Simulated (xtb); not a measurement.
The aim was a calculation of C7H7O, doublet, at a GFN2-xTB geometry, atoms displaced at random by about 0.06 Å a coordinate with GFN2-xTB run with xtb 6.7.1.

Input for xtb:
```
$ xtb mol.xyz --gfn 2 --chrg 0 --uhf 1 --ohess --alpb tolluene --json

# file mol.xyz
15

C     -2.52319349    -0.08913318    -0.80015755
O     -1.35679506    -0.77797048    -1.03046037
C     -0.22031815    -0.23949344    -0.25576845
C      0.91034337    -0.93707892    -0.45331322
C      2.08437774    -0.68869722     0.24657432
C      1.99329331     0.48456710     1.03558734
C      0.87041935     1.33119486     1.29601657
C     -0.43973488     0.87111179     0.52500619
H     -3.27081380    -0.58381327    -1.62884919
H     -2.92764301    -0.06570225     0.04798260
H     -2.47921153     0.96276048    -1.29005503
H      0.94109261    -1.80849483    -0.84282258
H      2.91852510    -1.17273011     0.22959941
H      0.87635426     2.18811254     1.73163772
H     -1.09391400     1.49888510     0.58173411
```

The log (banner, timings and long lists left out):

```
   ID    Z sym.   atoms
    1    6 C      1, 3-8
    2    8 O      2
    3    1 H      9-15

           -------------------------------------------------
          |                Calculation Setup                |
           -------------------------------------------------

########################################################################
[ERROR] Program stopped due to fatal error
-2- Could not setup defaults
-1- solv_model_loadInternalParam: solvent: 'tolluene' is not parametrized
########################################################################
```

Q: Why isn't this the intended calculation, and what should change?

A: The solvent name is misspelt. The program stops before any SCF cycle: `-1- solv_model_loadInternalParam: solvent: 'tolluene' is not parametrized`. Mend: a solvent from the ALPB list, or none as in the mended run.
```diff
-$ xtb mol.xyz --gfn 2 --chrg 0 --uhf 1 --ohess --alpb tolluene --json
+$ xtb mol.xyz --gfn 2 --chrg 0 --uhf 1 --ohess --json
```
The mended run converges to -22.50265 Eh.
